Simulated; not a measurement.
Computed with an electronic-structure code on PBE0-D4/def2-TZVP structures; ΔE is electronic, products minus reactants. CCSD(T)/CBS is the MP2 limit (def2-TZVPP, def2-QZVPP) plus CCSD(T) − MP2 in def2-TZVPP, frozen cores. This one scheme is used for every species. DFT in def2-TZVPP. One conformer a species, not always the lowest.

`[SiH3][SiH2]CS` + H₂S → `[SiH3][SiH2]S` + CH₃SH  (ligand exchange at the Si–C bond)

```csv
level,ΔE (kJ/mol)
PBE-D4,-60.8
r2SCAN-D4,-63.2
PBE0-D4,-62.5
PBE,-63.3
HF/def2-TZVPP,-69.6
CCSD/def2-TZVPP,-58.5
HF/def2-QZVPP,-69.3
MP2/def2-QZVPP,-61.3
```

Question: What does CCSD(T)/CBS give? (An estimate is asked.)

Answer: The calculation gave: -59.9 kJ/mol. The listed levels differ from it by -0.9, -3.3, -2.6, -3.4, -9.7, 1.4, -9.4, -1.4 kJ/mol.

Largest T1 diagnostic among the species: 0.012.

In def2-TZVPP, CCSD(T) changes the Hartree–Fock value by +12.3 kJ/mol (the triples alone add +1.2 kJ/mol) and MP2 changes it by +9.7 kJ/mol. The D4 term adds +3.7 kJ/mol with B3LYP and +2.3 kJ/mol with PBE0; it sums over pairs of atoms, weighted by their polarisabilities, and B3LYP, whose exchange is more repulsive, gets the larger term.

B3LYP here is the variant with VWN-RPA as its local correlation; programs differ in this.

CCSD(T)/CBS has its own doubt, a few kJ/mol and more with outer-core shells, so smaller differences from it don't rank the levels.

Wall-clock times of runs on species here (3 to 12 atoms): PBE-D4/def2-TZVPP single point (4 runs), 0.2 to 2.9 s each; CCSD(T)/def2-TZVPP single point (4 runs), 0.3 to 53 s each. They ran on 2 to 4 threads of various Arm Neoverse and Intel Xeon processors (where recorded). Some hosts were shared, so the times are rough. The program was a development build.
